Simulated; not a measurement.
Ra IV, configuration [Hg] 6p5. Calculated with a radial shooting solver on a logarithmic mesh with Libxc functionals: Dirac Kohn-Sham, LDA (Slater exchange, Perdew-Wang correlation), spin-unpolarised, spherical densities, finite nucleus; open shells are shared between the two j in proportion to 2j + 1; Fermi nuclear charge, rms radius 5.7211 fm.

Unscreened Slater integrals over Kohn-Sham orbitals (hartree). Large and small components are both included.

integral,value
"F0(6p3/2,6p3/2)",0.43758
"F2(6p3/2,6p3/2)",0.24068
"F0(6p3/2,6p1/2)",0.45965
"G2(6p3/2,6p1/2)",0.24175
"F0(6p3/2,6s1/2)",0.47993
"G1(6p3/2,6s1/2)",0.28934
"F0(6p3/2,5d5/2)",0.53296
"F2(6p3/2,5d5/2)",0.17656
"G1(6p3/2,5d5/2)",0.054754
"G3(6p3/2,5d5/2)",0.051634
"F0(6p1/2,6p1/2)",0.48732
"F0(6p1/2,6s1/2)",0.51340
"G1(6p1/2,6s1/2)",0.35146
"F0(6p1/2,5d5/2)",0.58428
"G3(6p1/2,5d5/2)",0.077268
"F0(6s1/2,6s1/2)",0.54577
"F0(6s1/2,5d5/2)",0.63982
"G2(6s1/2,5d5/2)",0.12326
"F0(5d5/2,5d5/2)",0.89260
"F2(5d5/2,5d5/2)",0.47237
"F4(5d5/2,5d5/2)",0.32009

Time and hardware: the calculation behind this took 0.18 s of wall time on one thread (processor not recorded).
